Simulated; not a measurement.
Reactions of `BB(Cl)OC`.

Isolated molecules relaxed with PBE0-D4/def2-TZVP; ΔE leaves out vibrations. CBS: MP2 limit from def2 TZ/QZ plus the TZ coupled-cluster correction, frozen cores. This one scheme is used for every species. Double bonds are as drawn, so ΔE can hold a change between cis and trans. Functionals use def2-TZVPP. Elements past krypton have def2 core potentials. For As, Ge, Se, Sn outer-core shells are correlated without core-valence functions, which leaves a few kJ/mol of doubt a bond. Scalar relativity is left out up to krypton. Each species was taken in one conformer, which may not be the lowest.

```json
{"reaction": "`BB(Cl)OC` + `CB(F)CCl` → `BCB(C)F` + `COB(Cl)Cl`", "CCSD(T)/CBS(def2) (kJ/mol)": "-189"}
{"reaction": "`BB(Cl)OC` + hydrogen peroxide → `BO` + `COB(O)Cl`", "CCSD(T)/CBS(def2) (kJ/mol)": "-631"}
{"reaction": "`BB(Cl)OC` + `C/C=C\\F` → `COBCl` + `B/C(C)=C/F`", "CCSD(T)/CBS(def2) (kJ/mol)": "?"}
{"reaction": "`BB(Cl)OC` + `F[SiH2][SeH]` → `B[Se][SiH2]F` + `COBCl`", "CCSD(T)/CBS(def2) (kJ/mol)": "-109"}
{"reaction": "`BB(Cl)OC` + `OC[AsH2]` → `B[AsH]CO` + `COBCl`", "CCSD(T)/CBS(def2) (kJ/mol)": "-50"}
{"reaction": "`BB(Cl)OC` + `C=C[NH][GeH3]` → `B[N]([GeH3])C=C` + `COBCl`", "CCSD(T)/CBS(def2) (kJ/mol)": "-173"}
{"reaction": "`BB(Cl)OC` + `[OH][SnH]([OH])[Cl]` → `COB(Cl)Cl` + `[BH2][SnH]([OH])[OH]`", "CCSD(T)/CBS(def2) (kJ/mol)": "?"}
{"reaction": "`BB(Cl)OC` + `[SiH3][SiH2]N[SiH2]Cl` → `BN([SiH2][SiH3])[SiH2]Cl` + `COBCl`", "CCSD(T)/CBS(def2) (kJ/mol)": "?"}
{"reaction": "`BB(Cl)OC` + `O[CH]([SiH3])[GeH3]` → `B[CH]([SiH3])[GeH3]` + `COB(O)Cl`", "CCSD(T)/CBS(def2) (kJ/mol)": "-304"}
{"reaction": "`BB(Cl)OC` + `[NH2][Zn][OH]` → `COB(O)Cl` + `[BH2][Zn][NH2]`", "CCSD(T)/CBS(def2) (kJ/mol)": "-86"}
```

Fill in the missing values. (An estimate is asked.)

The program gave: `BB(Cl)OC` + `C/C=C\F` → `COBCl` + `B/C(C)=C/F`: -60.9 kJ/mol; `BB(Cl)OC` + `[OH][SnH]([OH])[Cl]` → `COB(Cl)Cl` + `[BH2][SnH]([OH])[OH]`: +13.8 kJ/mol; `BB(Cl)OC` + `[SiH3][SiH2]N[SiH2]Cl` → `BN([SiH2][SiH3])[SiH2]Cl` + `COBCl`: -145.5 kJ/mol.

Largest T1 diagnostic: 0.017, for `[NH2][Zn][OH]`.

Wall times of runs on species here (4 to 15 atoms): PBE0-D4/def2-TZVPP single point (24 runs), 0.45 to 9 s each on 2 to 4 threads, plus one NVIDIA H100 GPU for 2 of the runs; PBE0-D4/def2-TZVP relaxation (24 runs), 3.9 to 96 s each on 2 to 4 threads, plus one NVIDIA H100 GPU for 3 of the runs; CCSD(T)/def2-TZVPP single point (22 runs), 1.1 s to 8.8 min each on 2 to 4 threads, plus one NVIDIA H100 GPU for 3 of the runs; PBE0-D4/def2-TZVP vibrational analysis (13 runs), 4 s to 6.3 min each on 2 to 4 threads. They ran on various AMD EPYC, Arm Neoverse and Intel Xeon processors (where recorded). Some hosts and some GPUs were shared, and the program was a development build.
